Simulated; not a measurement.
`C[CH](C)[InH2]`, relaxed with RKS PBE0-D4/def2-TZVP from a GFN2-xTB geometry. The force threshold is 0.005 eV/Å; the program also tests the step.

Charge 0, multiplicity 1. In takes the def2 core potential.

Start:

```xyz
13

C     0.837   -1.227    0.180
C    -0.401   -0.344    0.093
C    -0.665    0.080   -1.346
In   -0.058    1.506    1.359
H     0.749   -2.083   -0.493
H     1.727   -0.661   -0.109
H     0.978   -1.599    1.197
H    -1.271   -0.878    0.488
H     0.158    0.697   -1.718
H    -1.590    0.656   -1.419
H    -0.750   -0.794   -1.996
H    -1.052    2.110    2.691
H     1.339    2.537    1.073
```

```
step  energy (eV)  largest force (eV/Å)  largest move (Å)
   1   -8428.0151                 0.515             0.000
   2   -8428.0826                 0.222             0.194
   3   -8428.0980                 0.065             0.062
   4   -8428.0990                 0.038             0.018
   5   -8428.0993                 0.041             0.016
   6   -8428.0995                 0.017             0.011
   7   -8428.0996                 0.009             0.007
   8   -8428.0996                 0.006             0.003
   9   -8428.0996                 0.001             0.001
```

End:

```xyz
13

C     0.843   -1.208    0.198
C    -0.366   -0.286    0.120
C    -0.657    0.114   -1.321
In   -0.064    1.491    1.349
H     0.702   -2.093   -0.437
H     1.754   -0.710   -0.150
H     1.033   -1.568    1.213
H    -1.239   -0.809    0.524
H     0.169    0.685   -1.758
H    -1.563    0.720   -1.416
H    -0.797   -0.774   -1.952
H    -1.140    1.961    2.623
H     1.325    2.476    1.009
```

Run time 79 s (2 threads of a server CPU on a shared host); peak host memory 0.56 GiB.
